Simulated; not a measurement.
The californium ion Cf+ inside a hard spherical wall (all orbitals vanish at R), configuration held at [Rn] 5f10 7s1 and not refilled when levels cross. Calculated with a radial shooting solver on a logarithmic mesh with Libxc functionals: scalar-relativistic Kohn-Sham, LDA (Slater exchange, Perdew-Wang correlation), spin-unpolarised, spherical densities, point nucleus. Eigenvalues in eV, with the zero of energy where the potential of the charges vanishes at infinity; a dash marks a level that is unbound or too diffuse for the functional's potential to be trusted. A positive occupied level is held by the wall or, in an anion where self-interaction has pushed it up, behind a barrier. The pressure on the wall is -dE/dV.

R (bohr)  E (hartree)  kinetic (hartree)    e(6s)    e(6p)    e(5f)   e(7s)  e(6d, empty)  e(7p, empty)  pressure (GPa)
free      -32929.4867          39984.394  -63.322  -31.079  -10.926  -9.662        -6.736        -5.246               0
20        -32929.4867          39984.394  -63.322  -31.079  -10.926  -9.662        -6.736        -5.246        < 0.0001
12        -32929.4867          39984.394  -63.322  -31.078  -10.926  -9.661        -6.735        -5.231        0.000217
10        -32929.4866          39984.397  -63.311  -31.068  -10.916  -9.650        -6.722        -5.149         0.00523
8         -32929.4843          39984.420  -63.221  -30.980  -10.826  -9.535        -6.609        -4.675           0.113
6         -32929.4577          39984.607  -62.677  -30.466  -10.285  -8.539        -5.848        -2.133            2.31
4         -32929.0900          39986.552  -59.439  -27.468   -6.846   0.609        -0.525        14.164            86.7
3         -32927.3494          39995.069  -51.049  -18.613    2.741  28.639        14.150        54.390            1050
2.5       -32923.6014          40011.679  -38.912   -3.901   16.532  72.293        36.623        110.37            4750
2         -32910.7184          40063.191   -7.144   37.476   48.414  183.24        95.493        243.19           27500
1.5       -32854.6424          40267.207   108.78   187.05   137.69  518.08        284.86        622.29          240000

Time and hardware: 11 timed runs behind this needed 0.23 to 0.3 s of wall time each (median 0.26 s), on one thread of Arm Neoverse N1. The hosts were shared with other jobs.
